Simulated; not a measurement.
At0.375+, 84.625 electrons, occupied as 1s(up 1, down 0.625) 2s2 2p6 3s2 3p6 3d10 4s2 4p6 4d10 4f14 5s2 5p6 5d10 6s2 6p5 (fractional occupations, a model configuration).

Calculated with a radial shooting solver on a logarithmic mesh with Libxc functionals: scalar-relativistic Kohn-Sham, r2SCAN, spin-polarised, spherical densities, finite nucleus; open shells are filled with parallel spins first (spin-orbit coupling, left out, can overturn this in heavy ions); meta-GGA in the generalised Kohn-Sham scheme; Fermi nuclear charge, rms radius 5.5391 fm.

Energy parts (eV):
| part | energy |
|---|---|
| total | -586095.75 |
| kinetic | 663969.69 |
| electron-nucleus | -1472805.12 |
| Hartree | 233553.31 |
| exchange-correlation | -10813.64 |

Orbitals (lengths in bohr, moments of r in powers of bohr; r(max) is where P^2 peaks):
orbital   occ.  eigenvalue (eV)    r(max)      <r^2>      <r>       <r^4>
1s up        1        -96537.10  0.009284  0.0003239  0.01526   2.930e-07
1s down  0.625        -96386.87  0.009289  0.0003244  0.01527   2.940e-07
2s up        1        -17590.59   0.05412   0.004873  0.06405  0.00004136
2s down      1        -17579.59   0.05415   0.004877  0.06408  0.00004143
2p up        3        -14990.63   0.04533   0.004196  0.05854  0.00003504
2p down      3        -14981.52   0.04536   0.004200  0.05857  0.00003511
3s up        1        -4316.959    0.1525    0.03118   0.1650    0.001466
3s down      1        -4314.478    0.1525    0.03120   0.1651    0.001468
3p up        3        -3574.070    0.1532    0.03255   0.1675    0.001661
3p down      3        -3571.667    0.1533    0.03258   0.1675    0.001663
3d up        5        -2842.816    0.1251    0.02702   0.1520    0.001278
3d down      5        -2842.790    0.1251    0.02702   0.1520    0.001278
4s up        1        -1031.461    0.3417     0.1472   0.3612     0.03108
4s down      1        -1030.783    0.3418     0.1473   0.3614     0.03112
4p up        3        -786.3962    0.3611     0.1688   0.3855     0.04180
4p down      3        -785.7502    0.3613     0.1689   0.3857     0.04186
4d up        5        -510.1508    0.3659     0.1874   0.4033     0.05480
4d down      5        -510.1128    0.3659     0.1874   0.4033     0.05479
4f up        7        -208.4126    0.3257     0.2030   0.4137     0.07750
4f down      7        -208.3754    0.3257     0.2029   0.4137     0.07748
5s up        1        -198.1289    0.7321     0.6887   0.7847      0.6748
5s down      1        -197.8958    0.7325     0.6895   0.7851      0.6762
5p up        3        -127.0364    0.8125     0.8846   0.8868       1.144
5p down      3        -126.8571    0.8130     0.8851   0.8872       1.144
5d up        5         -46.5204    0.9518      1.402    1.105       3.192
5d down      5         -46.4131    0.9517      1.394    1.102       3.138
6s up        1         -24.3099     1.700      4.197    1.930       26.56
6s down      1         -23.5214     1.694      4.180    1.925       26.47
6p up        3         -10.6142     2.112      7.052    2.490       78.88
6p down      2          -9.7877     2.111      7.195    2.511       83.40

The highest occupied level is 6p down at -9.788 eV. Spin moment in Bohr magnetons: 1.375. The electron density at the nucleus is 3.222e+06 e/bohr^3 (large components only).

The calculation behind this took 0.33 s of wall time on one thread (processor not recorded).
